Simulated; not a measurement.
Ge3C2. Charge 0, multiplicity 5. Geometry PBE-D4/def2-SVP; atoms count from 1.

```xyz
5

Ge   -1.1749   -0.2800   -1.8644
Ge   -0.0671    0.6847    2.8314
Ge    1.4489   -0.6049   -1.6853
C    -0.1087    0.2514    0.9904
C    -0.0983   -0.0511   -0.2720
```

At PBE0-D4/def2-TZVP a singlet of charge 0 lies 2.26 eV below the quintet, each at its own geometry. The structure comes from a short search, and lower isomers may exist.

Question: Estimate the Mulliken populations from the PBE0/def2-TZVP orbitals of the program.

Answer: 
| atom | charge (e) | spin (α − β) |
| --- | --- | --- |
| Ge1 | 0.22 | 0.95 |
| Ge2 | 0.05 | 1.11 |
| Ge3 | 0.06 | 1.53 |
| C4 | 0.02 | 0.32 |
| C5 | -0.35 | 0.09 |
Mulliken values depend strongly on the basis.

Question: Where does the spin sit?

Answer: Summed by element: Ge 3.59, C 0.41, of 4 unpaired in all. Largest on single atoms: Ge3 1.53, Ge2 1.11, Ge1 0.95.

Question: And the Mayer bond orders between heavy atoms (over 0.3)?

Answer: Ge1–Ge3 0.72 (2.65 Å); Ge1–C5 1.00 (1.94 Å); Ge2–C4 1.24 (1.89 Å); Ge3–C5 0.56 (2.17 Å); C4–C5 2.36 (1.30 Å).
